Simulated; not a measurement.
Reactions of `C[CH2][AlH][AlH2]`.

Calculated with an electronic-structure code (gas phase, PBE0-D4/def2-TZVP geometries, no zero-point term in ΔE). CCSD(T)/CBS is the MP2 limit (def2-TZVPP, def2-QZVPP) plus CCSD(T) − MP2 in def2-TZVPP, frozen cores. This one scheme is used for every species. Double bonds are as drawn, so ΔE can hold a change between cis and trans. Functionals use def2-TZVPP. B3LYP here is the variant with VWN-RPA as its local correlation; programs differ in this. Elements past krypton have def2 core potentials. For Te outer-core shells are correlated without core-valence functions, which leaves a few kJ/mol of doubt a bond. One conformer a species, not always the lowest.

| reaction | CCSD(T)/CBS(def2) (eV) |
| --- | --- |
| `C[CH2][AlH][AlH2]` + `C[SiH](O)F` → `C[SiH](F)[O][AlH2]` + `C[CH2][AlH2]` | -1.71 |
| `C[CH2][AlH][AlH2]` + H₂Te → `C[CH2][AlH][TeH]` + `[AlH3]` | -1.37 |
| `C[CH2][AlH][AlH2]` + `C[SiH](N)Cl` → `C[SiH](Cl)[NH][AlH2]` + `C[CH2][AlH2]` | -1.09 |
| `C[CH2][AlH][AlH2]` + `N=CO` → `N=C[O][AlH2]` + `C[CH2][AlH2]` | -1.24 |
| `C[CH2][AlH][AlH2]` + `[SiH3]S` → `[AlH2][S][SiH3]` + `C[CH2][AlH2]` | ? |
| `C[CH2][AlH][AlH2]` + `[AlH2][SH]` → `[AlH2][S][AlH2]` + `C[CH2][AlH2]` | ? |
| `C[CH2][AlH][AlH2]` + `F/C=C\S` → `F/C=C/[S][AlH2]` + `C[CH2][AlH2]` | -1.07 |
| `C[CH2][AlH][AlH2]` + `C[SiH3]` → `C[SiH2][AlH][AlH2]` + `CC` | -0.19 |

(1) Fill in the missing values. (Best estimate.)

Largest T1 diagnostic: 0.015, for `N=C[O][AlH2]`.

Answers

(1) The calculation gave: `C[CH2][AlH][AlH2]` + `[SiH3]S` → `[AlH2][S][SiH3]` + `C[CH2][AlH2]`: -1.31 eV; `C[CH2][AlH][AlH2]` + `[AlH2][SH]` → `[AlH2][S][AlH2]` + `C[CH2][AlH2]`: -1.28 eV.

Wall-clock times of runs on species here (3 to 12 atoms): PBE0-D4/def2-TZVPP single point (20 runs), 0.25 to 5.5 s each on 2 to 4 threads; PBE0-D4/def2-TZVP vibrational analysis (16 runs), 1.5 s to 4.2 min each on 2 to 4 threads, plus one NVIDIA H100 GPU for one of the runs. They ran on various AMD EPYC, Arm Neoverse and Intel Xeon processors (where recorded). Some hosts and some GPUs were shared, so the times are rough. The program was a development build.
